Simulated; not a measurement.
`O=CC(O)[SiH2]O` + `CN[SiH2]F` → `CN([SiH2]O)[SiH2]F` + `O=CCO`  (ligand exchange at the Si–C bond)

Isolated molecules relaxed with PBE0-D4/def2-TZVP; ΔE leaves out vibrations. CCSD(T)/CBS is the MP2 limit (def2-TZVPP, def2-QZVPP) plus CCSD(T) − MP2 in def2-TZVPP, frozen cores. Functionals use def2-TZVPP. One conformer a species, not always the lowest.

`O=CC(O)[SiH2]O`:

Cartesian coordinates in Å:
```
O 1.189 -0.068 -2.228
C 0.469 -0.708 -1.499
C 0.461 -0.494 -0.037
O 1.477 0.398 0.360
Si -1.156 0.327 0.581
O -0.905 0.733 2.148
H -0.230 -1.469 -1.897
H 0.567 -1.467 0.465
H 1.892 0.691 -0.468
H -1.393 1.506 -0.292
H -2.311 -0.602 0.545
H -0.058 1.153 2.322
```

`CN[SiH2]F`:

Cartesian coordinates in Å:
```
C 1.039 0.836 -0.453
N 0.405 -0.084 0.469
Si -1.095 -0.834 0.234
F -2.367 0.115 0.473
H 0.884 1.886 -0.182
H 2.115 0.652 -0.516
H 0.625 0.691 -1.454
H 0.797 -0.068 1.396
H -1.213 -1.936 1.215
H -1.191 -1.259 -1.182
```

`CN([SiH2]O)[SiH2]F`:

```xyz
14

C    -1.365    0.731   -0.352
N    -0.202    0.047    0.223
Si    0.283   -1.427   -0.537
O     0.756   -1.239   -2.101
Si    0.667    0.832    1.464
F     1.596    2.012    0.897
H    -2.135    0.007   -0.634
H    -1.103    1.307   -1.244
H    -1.808    1.416    0.375
H    -0.886   -2.329   -0.638
H     1.374   -1.983    0.301
H     1.547   -0.725   -2.269
H    -0.288    1.490    2.387
H     1.564   -0.138    2.127
```

`O=CCO`:

Z-matrix (Å, degrees):
```
C
C 1 1.497
O 1 1.387 2 112.2
H 1 1.102 2 107.6 3 -123.1
H 1 1.102 2 107.5 3 123.1
O 2 1.203 1 121.7 3 -0.0
H 2 1.108 1 116.7 3 180.0
H 3 0.969 1 105.9 2 0.1
```

CCSD(T)/CBS gives -73.5 kJ/mol.

Q: Another level gave -70.6 kJ/mol. Which?
A. PBE0-D4/def2-TZVPP
B. PBE/def2-TZVPP
C. HF/def2-TZVPP
D. ωB97M-V/def2-TZVPP

A: D. ωB97M-V -70.6, PBE -57.1, PBE0-D4 -66.2, HF/def2-TZVPP -81.2 kJ/mol.

Largest T1 diagnostic among the species: 0.014.

From PBE to PBE0 (25 % exact exchange), in def2-TZVPP and without D4, ΔE moves by −6.8 kJ/mol. The D4 term adds −3.8 kJ/mol with B3LYP and −2.2 kJ/mol with PBE0; it sums over pairs of atoms, weighted by their polarisabilities, and B3LYP, whose exchange is more repulsive, gets the larger term. In def2-TZVPP, CCSD(T) changes the Hartree–Fock value by +6.7 kJ/mol (the triples alone add +1.3 kJ/mol) and MP2 changes it by +5.5 kJ/mol.

B3LYP here is the variant with VWN-RPA as its local correlation; programs differ in this.

CCSD(T)/CBS has its own doubt, a few kJ/mol and more with outer-core shells, so smaller differences from it don't rank the levels.

Wall times of runs on species here (8 to 14 atoms): PBE0-D4/def2-TZVPP single point (4 runs), 1.5 to 6.5 s each on 2 to 4 threads, plus one NVIDIA H100 GPU for one of the runs; wB97M-V/def2-TZVPP single point (4 runs), 4.4 to 18 s each on 2 to 4 threads, plus one NVIDIA H100 GPU for one of the runs; PBE0-D4/def2-TZVP relaxation (4 runs), 19 to 44 s each on 2 to 4 threads, plus one NVIDIA H100 GPU for one of the runs; PBE0-D4/def2-TZVP vibrational analysis (3 runs), 70 s to 3.2 min each on 2 threads, plus one NVIDIA H100 GPU for one of the runs. They ran on various AMD EPYC and Arm Neoverse processors (where recorded). Some hosts and some GPUs were shared, so the times are rough. The program was a development build.
